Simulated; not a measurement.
Reactions of `O=C1C[SiH]1[SiH2]O`.

Gas-phase electronic energies from the program, PBE0-D4/def2-TZVP geometries. CBS: MP2 limit from def2 TZ/QZ plus the TZ coupled-cluster correction, frozen cores. This one scheme is used for every species. Functionals use def2-TZVPP. For As outer-core shells are correlated without core-valence functions, which leaves a few kJ/mol of doubt a bond. Scalar relativity is left out up to krypton. Each species was taken in one conformer, which may not be the lowest.

| reaction | PBE-D4 (kJ/mol) |
| --- | --- |
| `O=C1C[SiH]1[SiH2]O` + `[AsH3]` → `O[SiH2][AsH2]` + `O=C1C[SiH2]1` | -12 |
| `O=C1C[SiH]1[SiH2]O` + SiH₄ → `O=C1C[SiH]1[SiH3]` + `O[SiH3]` | -3 |
| `O=C1C[SiH]1[SiH2]O` + `[AlH2][SiH3]` → `O[SiH2][AlH][SiH3]` + `O=C1C[SiH2]1` | 11 |
| `O=C1C[SiH]1[SiH2]O` + H₂ → `O=C1C[SiH2]1` + `O[SiH3]` | 5 |
| `O=C1C[SiH]1[SiH2]O` → `O=C1C[SiH]1O` + `[SiH2]` | 251 |
| `O=C1C[SiH]1[SiH2]O` + H₂ → `O=C1C[SiH]1[SiH3]` + H₂O | 52 |
| `O=C1C[SiH]1[SiH2]O` + `N[Si](O)(O)O` → `O[SiH2]N[Si](O)(O)O` + `O=C1C[SiH2]1` | -57 |

Q: Give the CCSD(T)/CBS values in the same order. (Estimate.)

A: Computed: -22, -6, 12, -12, 239, 56, -77 kJ/mol.

Largest T1 diagnostic: 0.017, for `O=C1C[SiH]1[SiH3]`.

Wall times of runs on species here: PBE0-D4/def2-TZVP vibrational analysis (12 runs), 0.15 s to 2.9 min each. They ran on 2 to 4 threads of various AMD EPYC and Arm Neoverse processors (where recorded). Some shared hosts; development build.
